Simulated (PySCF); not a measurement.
## Do core-level shifts follow atomic charges?

Compound: C6H11GeNSi.
Structure used (PBE0-D3(BJ)/def2-SVP), in Å, numbered top down from 1:
```
atom  x, y, z in Å
Ge1    2.0145   -0.6146    0.5558
C2     1.8402   -0.1856   -1.3505
Si3    0.2168   -0.7317   -2.1215
C4    -1.2384   -0.0439   -1.1396
C5    -1.7672    1.2272   -1.3986
C6    -2.8048    1.7123   -0.6027
N7    -3.3363    1.0308    0.4085
C8    -2.8424   -0.1782    0.6604
C9    -1.8072   -0.7557   -0.0751
H10    1.0847    0.2826    1.3901
H11    3.4705   -0.4029    1.0126
H12    1.6274   -2.0881    0.7942
H13    1.9616    0.9037   -1.4698
H14    2.6726   -0.6664   -1.8910
H15    0.1331   -2.2248   -2.1023
H16    0.1133   -0.2466   -3.5332
H17   -1.3837    1.8430   -2.2173
H18   -3.2275    2.7053   -0.7971
H19   -3.2946   -0.7262    1.4957
H20   -1.4550   -1.7578    0.1863
```

Binding energies: PySCF 2.14.0, delta-SCF UKS SCAN, pcX-2 on the ionised atom, pcseg-1 elsewhere, spin-free X2C. Charges: PBE0/pcSseg-1 ground-state density, for the ionised atom.

```json
{"atom": "C2", "environment": "sp3 carbon bound to silicon", "C 1s (eV)": "289.97", "Mulliken (e)": "-0.808", "IAO (e)": "-0.790", "Hirshfeld (e)": "-0.240", "ESP (e)": "-0.287"}
{"atom": "C4", "environment": "substituted aromatic carbon", "C 1s (eV)": "290.30", "Mulliken (e)": "-0.312", "IAO (e)": "-0.253", "Hirshfeld (e)": "-0.081", "ESP (e)": "+0.456"}
{"atom": "C5", "environment": "aromatic CH carbon", "C 1s (eV)": "290.45", "Mulliken (e)": "-0.178", "IAO (e)": "-0.170", "Hirshfeld (e)": "-0.051", "ESP (e)": "-0.672"}
{"atom": "C6", "environment": "aromatic CH next to a ring nitrogen", "C 1s (eV)": "291.13", "Mulliken (e)": "+0.159", "IAO (e)": "-0.009", "Hirshfeld (e)": "+0.017", "ESP (e)": "+0.561"}
```

Give the correlation coefficient and slope of binding energy on charge for each scheme.

Mulliken: r = 0.95, slope 1.1 eV per e; Hirshfeld: r = 0.90, slope 4.0 eV per e; IAO: r = 0.86, slope 1.2 eV per e; ESP: r = 0.52, slope 0.4 eV per e. Mulliken charges have the highest r, on only 4 points.

The point-charge model writes a binding energy as kq + V + constant, with V the potential of the other atoms' charges at the site. What does it give with the Hirshfeld charges?

V = Σ 14.40 eV Å × q/r over all other atoms: +3.51 eV at C2, +0.78 eV at C4, +0.32 eV at C5, -1.01 eV at C6. Fitting binding energy − V to q gives k = 21.4 eV per e and leaves an rms residual of 0.23 eV, against 0.19 eV for the fit on q alone. The model has no term for differences in relaxation between sites.

Spin contamination (⟨S²⟩ against 0.75 for a pure doublet) is marked for C 1s of C4 (0.85), which makes this value less certain. Isolated species at its PBE0-D3(BJ)/def2-SVP geometry (one conformer only).

Time and hardware: of two timed runs behind this (inputs of 20 atoms), the shorter took 65 s of wall time and the longer 3.3 min, on one thread of Arm Neoverse V2. Of these: PBE0/pcSseg-1 NMR shielding, 65 s. The hosts were shared with other jobs.
